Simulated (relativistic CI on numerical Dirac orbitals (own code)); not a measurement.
No LXXXV: computed level list

Computed by Dirac-Coulomb-Breit CI, orbitals from a KLI potential per configuration, QED by a radiative potential, unscaled Slater integrals (own radial code, finite nucleus).

Configuration list (outside the closed core [Ne]): 3s²3p⁶, 3s²3p⁵3d, 3s3p⁶3d, 3s²3p⁵4s, 3s²3p⁵4p, 3s²3p⁵4d, 3s²3p⁵4f, 3s3p⁶4s, 3s3p⁶4p, 3p⁶3d4p, 3s3p⁶4d, 3s3p⁶4f, 3s²3p⁵5s, 3s²3p⁵5p, 3s²3p⁵5d, 3s²3p⁵5f, 3s²3p⁵5g, 3s3p⁶5s, 3s²3p⁵6s, 3s²3p⁵6p, 3s3p⁶5p, 3s²3p⁵6d, 3p⁶3d², 3p⁵3d³, 3p⁵3d²4s, 3p⁵3d²4p, 3p⁵3d²4d, 3p⁵3d²4f, 3p⁶3d4s, 3p⁵3d4s², 3p⁵3d4s4p, 3p⁵3d4s4d, 3p⁵3d4s4f. Double excitations out of closed p, d and f shells are left out; levels of such configurations are missing from the list, as are those of other unlisted configurations, and high levels can miss mixing partners. These lack a partner that the ground configuration has and come out too high: 3s²3p⁵5s, 3s²3p⁵5p, 3s²3p⁵5d, 3s²3p⁵5f, 3s²3p⁵5g.

| No. | Configuration | Term | J | E (Ry) | % | Landé g | Lifetime (s) | jj configuration (%) |
| --- | --- | --- | --- | --- | --- | --- | --- | --- |
| 1 | 3s²3p⁶ | ¹S | 0 | 0.000 | 100 |  |  | closed (100) |
| 2 | 3s²3p⁵3d | ³P° | 0 | 26.706 | 100 |  |  | 3p3/2^3 3d3/2 (100) |
| 3 | 3s²3p⁵3d | ³P° | 1 | 28.111 | 60 | 1.087 | 3.04e-11 | 3p3/2^3 3d3/2 (99) |
| 4 | 3s²3p⁵3d | ³F° | 3 | 28.231 | 54 | 1.040 | 1.39e-01 | 3p3/2^3 3d3/2 (100) |
| 5 | 3s²3p⁵3d | ³D° | 2 | 28.782 | 53 | 1.042 | 1.83e-04 | 3p3/2^3 3d3/2 (100) |
| 6 | 3s²3p⁵3d | ³F° | 4 | 52.791 | 100 | 1.224 | 4.81e-09 | 3p3/2^3 3d5/2 (100) |
| 7 | 3s²3p⁵3d | ¹D° | 2 | 53.483 | 47 | 1.185 | 4.37e-09 | 3p3/2^3 3d5/2 (100) |
| 8 | 3s²3p⁵3d | ³D° | 3 | 54.681 | 71 | 1.212 | 4.12e-09 | 3p3/2^3 3d5/2 (100) |
| 9 | 3s²3p⁵3d | ¹P° | 1 | 57.942 | 59 | 1.026 | 2.02e-13 | 3p3/2^3 3d5/2 (99) |
| 10 | 3s²3p⁵3d | ³F° | 2 | 155.354 | 74 | 0.737 | 2.04e-11 | 3p1/2 3p3/2^4 3d3/2 (100) |
| 11 | 3s²3p⁵3d | ³D° | 1 | 159.635 | 48 | 0.811 | 1.68e-14 | 3p1/2 3p3/2^4 3d3/2 (100) |
| 12 | 3s²3p⁵3d | ³P° | 2 | 181.007 | 47 | 1.263 | 2.01e-11 | 3p1/2 3p3/2^4 3d5/2 (100) |
| 13 | 3s²3p⁵3d | ³F° | 3 | 181.535 | 44 | 1.084 | 2.00e-11 | 3p1/2 3p3/2^4 3d5/2 (100) |
| 14 | 3s3p⁶3d | ³D | 1 | 182.898 | 100 | 0.475 | 1.03e-14 | 3s 3d3/2 (100) |
| 15 | 3s3p⁶3d | ³D | 2 | 183.753 | 65 | 1.077 | 1.01e-14 | 3s 3d3/2 (100) |
| 16 | 3s3p⁶3d | ³D | 3 | 208.226 | 100 | 1.306 | 1.02e-14 | 3s 3d5/2 (100) |
| 17 | 3s3p⁶3d | ¹D | 2 | 209.889 | 65 | 1.036 | 1.03e-14 | 3s 3d5/2 (100) |
| 18 | 3s²3p⁵4s | ³P° | 2 | 354.876 | 100 | 1.475 | 1.81e-12 | 3p3/2^3 4s (100) |
| 19 | 3s²3p⁵4s | ¹P° | 1 | 355.344 | 66 | 1.138 | 5.77e-15 | 3p3/2^3 4s (100) |
| 20 | 3s²3p⁵4p | ³P | 1 | 365.366 | 50 | 1.479 | 1.03e-14 | 3p3/2^3 4p1/2 (100) |
| 21 | 3s²3p⁵4p | ³D | 2 | 365.508 | 50 | 1.140 | 1.03e-14 | 3p3/2^3 4p1/2 (100) |
| 22 | 3p⁶3d² | ³F | 2 | 367.627 | 69 | 0.762 |  | 3d3/2^2 (100) |
| 23 | 3p⁶3d² | ³P | 0 | 370.555 | 64 |  |  | 3d3/2^2 (100) |
| 24 | 3p⁶3d² | ³F | 3 | 392.539 | 100 | 1.057 |  | 3d3/2 3d5/2 (100) |
| 25 | 3p⁶3d² | ³P | 2 | 393.754 | 50 | 1.146 |  | 3d3/2 3d5/2 (100) |
| 26 | 3p⁶3d² | ¹G | 4 | 394.057 | 77 | 1.031 |  | 3d3/2 3d5/2 (100) |
| 27 | 3p⁶3d² | ³P | 1 | 394.449 | 100 | 1.477 |  | 3d3/2 3d5/2 (100) |
| 28 | 3p⁵3d³ | ³D° | 2 | 394.784 | 28 | 1.053 |  | 3p3/2^3 3d3/2^3 (100) |
| 29 | 3p⁵3d³ | ³P° | 1 | 395.640 | 25 | 1.025 |  | 3p3/2^3 3d3/2^3 (99) |
| 30 | 3p⁵3d³ | ³F° | 3 | 395.850 | 26 | 1.038 |  | 3p3/2^3 3d3/2^3 (100) |
| 31 | 3p⁵3d³ | ³P° | 0 | 395.895 | 52 |  |  | 3p3/2^3 3d3/2^3 (100) |
| 32 | 3s²3p⁵4p | ¹P | 1 | 415.141 | 56 | 1.307 | 1.82e-14 | 3p3/2^3 4p3/2 (100) |
| 33 | 3s²3p⁵4p | ³D | 3 | 415.141 | 100 | 1.313 | 1.81e-14 | 3p3/2^3 4p3/2 (100) |
| 34 | 3s²3p⁵4p | ³P | 2 | 415.837 | 67 | 1.313 | 1.75e-14 | 3p3/2^3 4p3/2 (100) |
| 35 | 3s²3p⁵4p | ¹S | 0 | 418.200 | 64 |  | 1.95e-14 | 3p3/2^3 4p3/2 (100) |
| 36 | 3p⁶3d² | ³F | 4 | 418.343 | 77 | 1.168 |  | 3d5/2^2 (100) |
| 37 | 3p⁵3d³ | ⁵F° | 3 | 418.582 | 38 | 1.233 |  | 3p3/2^3 3d3/2^2 3d5/2 (100) |
| 38 | 3p⁵3d³ | ⁵G° | 4 | 419.171 | 33 | 1.162 |  | 3p3/2^3 3d3/2^2 3d5/2 (100) |
| 39 | 3p⁵3d³ | ³P° | 2 | 419.412 | 22 | 1.354 |  | 3p3/2^3 3d3/2^2 3d5/2 (100) |
| 40 | 3p⁶3d² | ¹D | 2 | 419.479 | 48 | 1.180 |  | 3d5/2^2 (100) |
| 41 | 3p⁵3d³ | ³H° | 6 | 419.820 | 41 | 1.080 |  | 3p3/2^3 3d3/2^2 3d5/2 (100) |
| 42 | 3p⁵3d³ | ⁵D° | 2 | 419.900 | 39 | 1.203 |  | 3p3/2^3 3d3/2^2 3d5/2 (99) |
| 43 | 3p⁵3d³ | ³G° | 5 | 419.972 | 34 | 1.112 |  | 3p3/2^3 3d3/2^2 3d5/2 (100) |
| 44 | 3p⁵3d³ | ⁵D° | 1 | 419.983 | 39 | 0.982 |  | 3p3/2^3 3d3/2^2 3d5/2 (100) |
| 45 | 3p⁵3d³ | ³G° | 3 | 420.206 | 42 | 1.037 |  | 3p3/2^3 3d3/2^2 3d5/2 (100) |
| 46 | 3p⁵3d³ | ³F° | 4 | 420.227 | 26 | 1.027 |  | 3p3/2^3 3d3/2^2 3d5/2 (100) |
| 47 | 3p⁵3d³ | ⁵D° | 0 | 420.251 | 42 |  |  | 3p3/2^3 3d3/2^2 3d5/2 (99) |
| 48 | 3p⁵3d³ | ³G° | 4 | 420.908 | 37 | 1.072 |  | 3p3/2^3 3d3/2^2 3d5/2 (100) |
| 49 | 3p⁵3d³ | ³D° | 2 | 421.203 | 34 | 1.192 |  | 3p3/2^3 3d3/2^2 3d5/2 (100) |
| 50 | 3p⁵3d³ | ³S° | 1 | 421.345 | 31 | 1.617 |  | 3p3/2^3 3d3/2^2 3d5/2 (100) |
| 51 | 3p⁵3d³ | ³G° | 3 | 421.429 | 27 | 1.100 |  | 3p3/2^3 3d3/2^2 3d5/2 (99) |
| 52 | 3p⁵3d³ | ¹H° | 5 | 421.710 | 33 | 1.044 |  | 3p3/2^3 3d3/2^2 3d5/2 (100) |
| 53 | 3p⁶3d² | ¹S | 0 | 422.272 | 64 |  |  | 3d5/2^2 (100) |
| 54 | 3p⁵3d³ | ³F° | 4 | 423.427 | 48 | 1.189 |  | 3p3/2^3 3d3/2^2 3d5/2 (99) |
| 55 | 3p⁵3d³ | ³P° | 2 | 423.915 | 26 | 1.134 |  | 3p3/2^3 3d3/2^2 3d5/2 (99) |
| 56 | 3p⁵3d³ | ³D° | 1 | 424.719 | 47 | 0.700 |  | 3p3/2^3 3d3/2^2 3d5/2 (99) |
| 57 | 3p⁵3d³ | ³G° | 3 | 424.730 | 50 | 0.905 |  | 3p3/2^3 3d3/2^2 3d5/2 (99) |
| 58 | 3p⁵3d³ | ³F° | 2 | 424.993 | 46 | 0.870 |  | 3p3/2^3 3d3/2^2 3d5/2 (100) |
| 59 | 3p⁵3d³ | ³D° | 3 | 425.203 | 41 | 1.164 |  | 3p3/2^3 3d3/2^2 3d5/2 (99) |
| 60 | 3s²3p⁵4d | ³P° | 0 | 427.428 | 100 |  | 9.18e-14 | 3p3/2^3 4d3/2 (100) |
| 61 | 3s²3p⁵4d | ³P° | 1 | 427.991 | 57 | 1.075 | 1.11e-14 | 3p3/2^3 4d3/2 (100) |
| 62 | 3p⁵3d³ | ³D° | 1 | 428.016 | 34 | 1.000 |  | 3p3/2^3 3d3/2^2 3d5/2 (99) |
| 63 | 3s²3p⁵4d | ³F° | 3 | 428.033 | 53 | 1.044 | 8.91e-14 | 3p3/2^3 4d3/2 (100) |
| 64 | 3s²3p⁵4d | ³D° | 2 | 428.488 | 54 | 1.050 | 8.68e-14 | 3p3/2^3 4d3/2 (100) |
| 65 | 3s²3p⁵4d | ³F° | 4 | 438.040 | 100 | 1.231 | 8.04e-13 | 3p3/2^3 4d5/2 (100) |
| 66 | 3s²3p⁵4d | ¹D° | 2 | 438.349 | 47 | 1.193 | 7.78e-13 | 3p3/2^3 4d5/2 (100) |
| 67 | 3s²3p⁵4d | ¹P° | 1 | 438.384 | 62 | 1.070 | 1.18e-15 | 3p3/2^3 4d5/2 (100) |
| 68 | 3s²3p⁵4d | ³D° | 3 | 438.756 | 71 | 1.222 | 7.81e-13 | 3p3/2^3 4d5/2 (100) |
| 69 | 3p⁵3d³ | ⁵F° | 4 | 443.650 | 35 | 1.232 |  | 3p3/2^3 3d3/2 3d5/2^2 (100) |
| 70 | 3p⁵3d³ | ⁵G° | 5 | 444.072 | 51 | 1.200 |  | 3p3/2^3 3d3/2 3d5/2^2 (100) |

Energies count from the lowest computed level; ° marks odd parity; lifetimes are radiative, by E1, M1, E2, M2, E3 decay to levels of this space only; some are left blank where a channel outside the calculation adds to the decay or the decay crosses a small, uncertain gap. Filled j subshells are mostly left out of the jj labels.

The mean weight of the leading LS term, summed over parents, in these 70 levels is 57 %, and that of the leading jj configuration (from the same eigenvectors) 100 %, so jj coupling describes them better and the LS labels are nominal.

At this charge energies of transitions that change n are usually good to better than 1 %, and those within a shell (Δn = 0) to a few per cent.

LS names give the leading component of a level, which can be under half, so a name can repeat, a term be missing and a line seem to break the LS rules.

The run behind this took 4.7 s of wall time on one thread of Arm Neoverse V1. The host was shared, so the time is rough.
